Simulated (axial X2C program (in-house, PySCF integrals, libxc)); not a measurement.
# RaAl⁻ along the bond: PBE0, with spin–orbit coupling

Calculated with an in-house all-electron X2C program for linear molecules (integrals from PySCF). Two-component (2c) means X2C with spin–orbit coupling and atomic mean-field two-electron Coulomb and Gaunt terms. Basis: Ra dyall-av3z [16s18p12d8f], Al dyall-av3z [9s9p3d2f] (cores contracted in-house); Gaussian nuclei, density fitting, unrestricted open shells. Masses: Ra 226.025 u, Al 26.982 u.

State: Ω = 1 (⟨Sz⟩ = 0.99, ⟨Lz⟩ = 0.01 at PBE0). Dipoles are positive if Al is the positive end and refer to the centre of mass.

Results along the bond:

```json
{"R (Å)": "3.126", "μ (D)": "-4.952", "HOMO (eV)": "-0.10", "LUMO (eV)": "1.26"}
{"R (Å)": "3.225", "μ (D)": "-5.528", "HOMO (eV)": "-0.05", "LUMO (eV)": "1.26"}
{"R (Å)": "3.325", "μ (D)": "-6.063", "HOMO (eV)": "-0.01", "LUMO (eV)": "1.26"}
{"R (Å)": "3.441", "μ (D)": "-6.641", "HOMO (eV)": "0.03", "LUMO (eV)": "1.26"}
{"R (Å)": "3.558", "μ (D)": "-7.181", "HOMO (eV)": "0.06", "LUMO (eV)": "1.26"}
{"R (Å)": "3.707", "μ (D)": "-7.836", "HOMO (eV)": "0.09", "LUMO (eV)": "1.26"}
```

One determinant describes the state; a PBE0 search over occupations chose it and may have missed a lower one. Density functionals use the spin component along the axis (collinear). Other states lie close and PBE0, whose exact exchange favours high spin, may order them wrongly; the determinant shown need not be the ground state. The nearest other 2c determinant of the search, Ω = 2, lies 0.39 eV up at the distance of the search. With several unpaired electrons one determinant need not be a pure state. Open-shell Ω = 0 determinants with evenly filled partner blocks cannot be reached by this program, so the Ω shown need not be the lowest component. This is the Ω = 1 component of a π² triplet; the 0⁺ component is not one determinant and can lie lowest. The highest occupied level of some functionals is positive through self-interaction error; at Hartree–Fock it is bound. The determinant is spin-polarised beyond a pure state at some levels (its spin-free form has ⟨S²⟩ too high), which makes Re and μ there less reliable. The LUMO of an anion is an unbound level whose energy the basis sets.

Timing: the calculation behind this (2 atoms in its input) took 26 s on one thread of Arm Neoverse N1. The host was shared with other jobs, which can slow a run.
